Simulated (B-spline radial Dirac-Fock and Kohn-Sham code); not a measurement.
## X-ray scattering factor of No²⁷⁺

System: nobelium as No²⁷⁺, configuration [Xe] 4f14 5d7.

Calculated with a radial atomic solver, using Dirac-Fock densities. f₀ is the Fourier transform of the spherical electron density, S the Waller-Hartree incoherent function, and s = sin θ/λ.

```
s (Å⁻¹)      f₀       S
      0  75.000   0.000
   0.06  74.745   0.208
   0.07  74.654   0.283
   0.09  74.429   0.465
   0.12  73.991   0.817
   0.15  73.435   1.258
   0.19  72.520   1.972
   0.24  71.119   3.035
    0.3  69.108   4.502
   0.37  66.397   6.385
   0.47  62.068   9.207
   0.59  56.590  12.578
   0.75  49.557  16.871
   0.94  42.388  21.646
   1.18  35.394  27.043
   1.49  28.757  32.690
   1.88  22.546  38.239
   2.36  17.393  43.945
   2.98  13.864  50.146
   3.75  11.335  55.913
   4.72   8.585  60.581
   5.94   6.189  64.342
   7.49   4.830  67.460
```

f₀ starts at the number of electrons, 75, and has fallen to half at s ≈ 1.11 Å⁻¹. The sum of ⟨r²⟩ over the electrons is 9.635 bohr².
